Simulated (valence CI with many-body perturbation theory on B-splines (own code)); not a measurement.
## Th83+: calculated level list

Computed by relativistic CI+MBPT: five valence electrons over a frozen Dirac-Fock core [He], a basis of 9 s, 9 p, 8 d, 6 f, 3 g, 1 h functions for each j, with the one-electron correlation potential Σ1 (screened to all orders), the two-electron term Σ2, the three-electron term Σ3, Breit, model QED; selected single and double excitations, second order for the rest (own B-spline code, finite nucleus).

The last digits are not significant, and no measured levels were compared; by estimate large intervals hold to a few tenths of a per cent, small ones and those within an open d or f shell to about a per cent. Among the levels kept, up to 1300 cm⁻¹ of a level comes from second order outside the variational space, and about a tenth of that is noise between levels of different J, which matters for small intervals.

Levels 46 to 76 of 76, with energies above the lowest level, (2s^2 2p1/2^2 2p3/2) J=3/2. "Leading %" is the weight of the configuration and term that name the level; weights of strongly mixed levels are sums over their largest components and can fall short. In the jj column 3d3/2^4 stands for four electrons in 3d with j = 3/2. Lifetimes count E1, E2, E3, M1 and M2 decay at the calculated energies, and are blank where another channel may lead or the interval is too uncertain; long ones can be off by a factor of two.

| No. | Configuration | Term | J | E (eV) | Leading % | Second component | Lifetime | g | Leading jj |
| --- | --- | --- | --- | --- | --- | --- | --- | --- | --- |
| 46 | 2s2 2p2 3d | 4D | 1/2 | 17846 | 78 | 16 % 2s2 2p2 3d 2P | 1.40 fs | 0.271 | 2s^2 2p1/2 2p3/2 3d3/2 (100 %) |
| 47 | 2s2 2p2 3d | 2G | 7/2 | 17852 | 57 | 25 % 2s2 2p2 3d 2F | 7.31 fs | 0.974 | 2s^2 2p1/2 2p3/2 3d3/2 (100 %) |
| 48 | 2s2 2p2 3d | 2D | 5/2 | 17870 | 38 | 31 % 2s2 2p2 3d 2F | 219 as | 1.098 | 2s^2 2p1/2 2p3/2 3d3/2 (100 %) |
| 49 | 2s2 2p2 3d | 2D | 3/2 | 17876 | 47 | 19 % 2s2 2p2 3d 2P | 216 as | 1.081 | 2s^2 2p1/2 2p3/2 3d3/2 (100 %) |
| 50 | 2s2 2p2 3d | 2P | 1/2 | 17889 | 40 | 30 % 2s2 2p2 3d 4P | 207 as | 1.515 | 2s^2 2p1/2 2p3/2 3d3/2 (100 %) |
| 51 | 2s2 2p2 3d | 4D | 7/2 | 18074 | 45 | 36 % 2s2 2p2 3d 4F | 22.7 fs | 1.290 | 2s^2 2p1/2 2p3/2 3d5/2 (94 %) |
| 52 | 2s2 2p2 3d | 2G | 9/2 | 18095 | 66 | 34 % 2s2 2p2 3d 4F | 1.27 ps | 1.148 | 2s^2 2p1/2 2p3/2 3d5/2 (100 %) |
| 53 | 2s2 2p2 3d | 2P | 3/2 | 18098 | 43 | 23 % 2s2 2p2 3d 4P | 413 as | 1.312 | 2s^2 2p1/2 2p3/2 3d5/2 (97 %) |
| 54 | 2s2 2p2 3d | 2F | 5/2 | 18101 | 44 | 18 % 2s2 2p2 3d 4P | 328 as | 1.109 | 2s^2 2p1/2 2p3/2 3d5/2 (100 %) |
| 55 | 2s2 2p2 3d | 2D | 5/2 | 18117 | 52 | 30 % 2s2 2p2 3d 4P | 211 as | 1.259 | 2s^2 2p1/2 2p3/2 3d5/2 (96 %) |
| 56 | 2s2 2p2 3d | 2F | 7/2 | 18125 | 60 | 16 % 2s2 2p2 3d 4F | 216 as | 1.152 | 2s^2 2p1/2 2p3/2 3d5/2 (85 %) |
| 57 | 2s2 2p2 3d | 2D | 3/2 | 18138 | 50 | 21 % 2s2 2p2 3d 2P | 313 as | 1.016 | 2s^2 2p1/2 2p3/2 3d5/2 (85 %) |
| 58 | 2s 2p3 3p | 4D | 7/2 | 18138 | 39 | 19 % 2s 2p3 3p 6P | 1.29 fs | 1.350 | 2s 2p1/2^2 2p3/2 3p3/2 (80 %) |
| 59 | 2s2 2p2 3d | 2P | 1/2 | 18144 | 55 | 38 % 2s2 2p2 3d 2S | 270 as | 1.253 | 2s^2 2p1/2 2p3/2 3d5/2 (99 %) |
| 60 | 2s 2p3 3p | 4P | 3/2 | 18151 | 23 | 22 % 2s 2p3 3p 2P | 897 as | 1.386 | 2s 2p1/2^2 2p3/2 3p3/2 (82 %) |
| 61 | 2s 2p3 3p | 4P | 5/2 | 18173 | 37 | 20 % 2s 2p3 3p 2D | 1.39 fs | 1.374 | 2s 2p1/2^2 2p3/2 3p3/2 (96 %) |
| 62 | 2s 2p3 3p | 2P | 1/2 | 18178 | 41 | 22 % 2s 2p3 3p 4P | 993 as | 1.341 | 2s 2p1/2^2 2p3/2 3p3/2 (100 %) |
| 63 | 2s 2p3 3p | 2D | 5/2 | 18260 | 34 | 21 % 2s 2p3 3p 4P | 1.72 fs | 1.248 | 2s 2p1/2^2 2p3/2 3p3/2 (99 %) |
| 64 | 2s 2p3 3d | 4D° | 5/2 | 18263 | 30 | 16 % 2s 2p3 3d 6D° | 2.58 fs | 1.206 | 2s 2p1/2^2 2p3/2 3d3/2 (100 %) |
| 65 | 2s 2p3 3d | 4D° | 3/2 | 18271 | 30 | 20 % 2s 2p3 3d 6D° | 1.28 fs | 1.300 | 2s 2p1/2^2 2p3/2 3d3/2 (100 %) |
| 66 | 2s 2p3 3d | 2F° | 7/2 | 18273 | 28 | 22 % 2s 2p3 3d 4F° | 7.03 fs | 1.177 | 2s 2p1/2^2 2p3/2 3d3/2 (99 %) |
| 67 | 2s 2p3 3d | 4P° | 1/2 | 18280 | 47 | 23 % 2s 2p3 3d 6D° | 2.71 fs | 2.125 | 2s 2p1/2^2 2p3/2 3d3/2 (100 %) |
| 68 | 2s 2p3 3p | 2P | 3/2 | 18285 | 38 | 12 % 2s 2p3 3p 4D | 1.97 fs | 1.215 | 2s 2p1/2^2 2p3/2 3p3/2 (99 %) |
| 69 | 2s 2p3 3p | 4P | 1/2 | 18290 | 36 | 27 % 2s 2p3 3p 2P | 6.22 fs | 1.716 | 2s 2p1/2^2 2p3/2 3p3/2 (98 %) |
| 70 | 2s 2p3 3d | 2D° | 3/2 | 18382 | 40 | 22 % 2s 2p3 3d 4F° | 1.74 fs | 0.888 | 2s 2p1/2^2 2p3/2 3d3/2 (99 %) |
| 71 | 2s 2p3 3d | 2F° | 5/2 | 18385 | 38 | 21 % 2s 2p3 3d 4G° | 3.34 fs | 0.910 | 2s 2p1/2^2 2p3/2 3d3/2 (100 %) |
| 72 | 2s 2p3 3d | 4D° | 1/2 | 18398 | 44 | 32 % 2s 2p3 3d 2P° | 1.32 fs | 0.596 | 2s 2p1/2^2 2p3/2 3d3/2 (99 %) |
| 73 | 2s 2p3 3d | 4F° | 9/2 | 18501 | 52 | 24 % 2s 2p3 3d 6D° | 1.37 ps | 1.302 | 2s 2p1/2^2 2p3/2 3d5/2 (100 %) |
| 74 | 2s 2p3 3d | 4D° | 5/2 | 18533 | 29 | 20 % 2s 2p3 3d 2D° | 340 as | 1.302 | 2s 2p1/2^2 2p3/2 3d5/2 (100 %) |
| 75 | 2s 2p3 3d | 4D° | 7/2 | 18539 | 41 | 18 % 2s 2p3 3d 2F° | 221 as | 1.276 | 2s 2p1/2^2 2p3/2 3d5/2 (99 %) |
| 76 | 2s 2p3 3d | 2D° | 3/2 | 18551 | 32 | 20 % 2s 2p3 3d 4D° | 339 as | 1.169 | 2s 2p1/2^2 2p3/2 3d5/2 (98 %) |

Timing: the calculation behind this took 2.7 min (wall time) on one thread of Arm Neoverse V1. The host was shared with other jobs.
